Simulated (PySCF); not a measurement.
C4H9Cl, charge +1, doublet, geometry from GFN2-xTB (a state made from the parent by changing its charge; the spin is typed, not shown lowest).

PySCF was given this input:
```python
from pyscf import gto, scf, dft

mol = gto.Mole()
mol.atom = '''
    C    -0.358037    1.429191   -0.663454
    C    -0.012412   -0.074501   -0.331390
    C     1.313571   -0.408228   -0.972574
    C    -1.177419   -0.934075   -0.761056
    Cl    0.127685   -0.021096    1.451272
    H    -0.461406    1.483310   -1.746262
    H    -1.290776    1.725600   -0.192537
    H     0.439928    2.090951   -0.339497
    H     2.113531    0.259249   -0.655723
    H     1.620463   -1.419981   -0.697755
    H     1.228264   -0.357292   -2.055882
    H    -1.295876   -0.890136   -1.841550
    H    -2.115399   -0.633475   -0.296632
    H    -1.003590   -1.973917   -0.474938
'''
mol.basis = 'def2-sv(p)'
mol.charge = 1
mol.spin = 1
mol.verbose = 4
mol.build()

mf = dft.UKS(mol)
mf.xc = 'lda,vwn'
mf = mf.density_fit(auxbasis='def2-universal-jkfit')
mf.kernel()
```

Problem. Give the Mulliken (on the basis functions themselves) charges in atom order at the level PySCF with DF-SVWN5/def2-SV(P).

Solution. C1 -0.30, C2 -0.43, C3 -0.27, C4 -0.27, Cl5 0.32, H6 0.23, H7 0.22, H8 0.22, H9 0.21, H10 0.22, H11 0.21, H12 0.21, H13 0.21, H14 0.22

Problem. What HOMO energy does DF-SVWN5/def2-SV(P) give?

Solution. -13.50 eV

Problem. What is the computed <S^2> (DF-SVWN5/def2-SV(P))?

Solution. 0.751

Problem. What is the computed number of basis functions (DF-SVWN5/def2-SV(P))?

Solution. 92

These values belong to the state on which the SCF converged, which isn't shown to be the lowest.
